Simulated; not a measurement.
Valence configurations of Fl (all share [Rn]). Method: scalar-relativistic Kohn-Sham, PBE, spin-unpolarised, spherical densities, finite nucleus; Fermi nuclear charge, rms radius 6.1 fm (estimated from 0.836 A^(1/3) + 0.57 fm); computed with a radial shooting solver on a logarithmic mesh with Libxc functionals. Energies are relative to 5f14 6d10 7s2 7p2; eigenvalues in eV.

valence               E (eV)    e(5f)    e(6d)   e(7p)    e(7s)
5f14 6d10 7s2 7p2      0.000  -98.479  -17.185  -3.224  -15.487
5f14 6d9.5 7s2 7p2.5   7.278  -100.76  -18.873  -3.722  -16.601
5f12 6d9.5 7s2 7p4.5  222.88  -124.19  -28.108  -5.628  -21.434
5f14 6d10 7s1 7p3     12.615  -100.81  -19.227  -4.058  -17.023
5f13 6d10 7s2 7p3     100.62  -110.10  -21.796  -4.221  -17.995
5f12.5 6d9 7s2 7p4.5  175.54  -120.58  -27.413  -5.610  -21.256
5f13 6d10 7s1 7p4     114.71  -112.33  -23.724  -4.992  -19.403
5f14 6d9 7s2 7p3      15.145  -103.03  -20.523  -4.201  -17.672
5f13 6d9 7s1 7p5      134.59  -116.83  -26.913  -5.866  -21.373
5f12 6d10 7s1 7p5     227.48  -124.03  -28.299  -5.904  -21.736

A standard periodic table (an extrapolation for this element) lists [Rn] 5f14 6d10 7s2 7p2 as the ground configuration; this level of theory agrees among the configurations tried. The energies are those of spherical spin-averaged densities, not of single terms.

Cost: 10 timed runs behind this needed 0.24 to 0.26 s of wall time each (median 0.26 s), on one thread (processor not recorded).
